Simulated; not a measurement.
CrCl tetracyanoporphyrin (C₂₄H₈ClCrN₈), relaxed as a doublet with UKS PBE-D4/def2-SVP, starting from the PBE-D4/def2-SVP geometry of the neutral quartet. Force threshold 0.03 eV/Å.

Single mean-field runs in def2-SVP are fitted with def2-universal-jkfit. The charge 0 doublet is spin-contaminated (final ⟨S²⟩ up to 1.76, 0.75 for a pure state). At PBE-D4/def2-SVP a quartet of charge 0 lies 0.80 eV below the doublet, each at its own geometry.

Start:

```xyz
42

N     0.0007    5.2636    2.9962
C     0.0086    4.2485    2.4058
C     0.0217    3.0125    1.6821
C     1.0255    2.0789    2.0113
C     2.0345    2.2968    3.0219
C     2.8111    1.1672    3.0467
C     2.2667    0.2733    2.0510
N     1.1838    0.8448    1.4164
C     2.7849   -1.0075    1.7705
C     3.9192   -1.4403    2.5306
N     4.8518   -1.7932    3.1509
C     2.2766   -1.8960    0.8010
C     2.8310   -3.2019    0.5290
C     2.0620   -3.7524   -0.4635
C     1.0474   -2.7758   -0.7857
N     1.1950   -1.6411   -0.0158
C     0.0485   -2.9661   -1.7623
C     0.0464   -4.2122   -2.4685
N     0.0474   -5.2322   -3.0504
C    -0.9476   -2.0274   -2.1003
C    -1.9562   -2.2450   -3.1114
C    -2.7318   -1.1148   -3.1371
C    -2.1876   -0.2209   -2.1413
N    -1.0909   -0.7834   -1.5224
C    -2.7125    1.0554   -1.8531
C    -3.8605    1.4792   -2.5975
N    -4.7989    1.8285   -3.2110
C    -2.1973    1.9484   -0.8915
C    -2.7514    3.2546   -0.6198
C    -1.9833    3.8044    0.3737
C    -0.9693    2.8274    0.6966
N    -1.1021    1.7025   -0.0902
H     2.1271    3.2049    3.6281
H     3.6794    0.9468    3.6776
H     3.7005   -3.6312    1.0394
H     2.1632   -4.7316   -0.9448
H    -2.0474   -3.1522   -3.7191
H    -3.5979   -0.8929   -3.7706
H    -3.6185    3.6855   -1.1328
H    -2.0829    4.7846    0.8533
Cr   -0.0885   -0.0586    0.1009
Cl   -1.4082   -0.9314    1.6062
```

Q: Estimate the energy that the relaxation releases and the steps that it takes.

A: 1.0 kJ/mol, in 9 steps; 80 s on 2 threads of AMD EPYC 7R13 on a shared host and a share (18 GiB) of an NVIDIA H100 80GB HBM3. The force fell under the threshold at step 4, but the optimiser went on. No frequencies were taken in this run, so the end may be a saddle point.

Q: Does the start keep its bonding and symmetry?

A: By distances, no bond broke or formed. The bond that changes most is Cr41–Cl42, from 2.18 to 2.17 Å (atoms count from 1). Point group C4v at the start, C2v at the end, both within 0.05 Å.

Q: Predict the relaxed structure.

A: 
```tsv
atom	x (Å)	y (Å)	z (Å)
N1	0.123	5.342	2.854
C2	0.100	4.307	2.300
C3	0.073	3.045	1.623
C4	1.050	2.095	1.976
C5	2.057	2.310	2.986
C6	2.788	1.152	3.062
C7	2.226	0.248	2.087
N8	1.166	0.834	1.421
C9	2.722	-1.046	1.837
C10	3.824	-1.499	2.632
N11	4.729	-1.870	3.282
C12	2.236	-1.915	0.841
C13	2.808	-3.207	0.550
C14	2.084	-3.728	-0.493
C15	1.072	-2.753	-0.817
N16	1.177	-1.639	-0.004
C17	0.100	-2.930	-1.820
C18	0.138	-4.149	-2.572
N19	0.171	-5.147	-3.190
C20	-0.917	-2.006	-2.128
C21	-1.926	-2.223	-3.136
C22	-2.746	-1.124	-3.110
C23	-2.219	-0.244	-2.095
N24	-1.095	-0.787	-1.502
C25	-2.769	1.015	-1.783
C26	-3.948	1.417	-2.490
N27	-4.913	1.748	-3.072
C28	-2.229	1.920	-0.849
C29	-2.765	3.236	-0.599
C30	-1.953	3.815	0.343
C31	-0.939	2.841	0.665
N32	-1.106	1.686	-0.077
H33	2.176	3.235	3.562
H34	3.641	0.920	3.709
H35	3.662	-3.645	1.079
H36	2.212	-4.689	-1.004
H37	-1.990	-3.112	-3.773
H38	-3.627	-0.910	-3.725
H39	-3.647	3.655	-1.096
H40	-2.025	4.812	0.791
Cr41	-0.107	-0.071	0.122
Cl42	-1.415	-0.936	1.614
```
Bond lengths: 24 × C–C 1.37 to 1.44 Å; 12 × C–N 1.17 to 1.38 Å; 4 × Cr–N 2.03 Å; 1 × Cl–Cr 2.17 Å; 8 × C–H 1.10 Å.
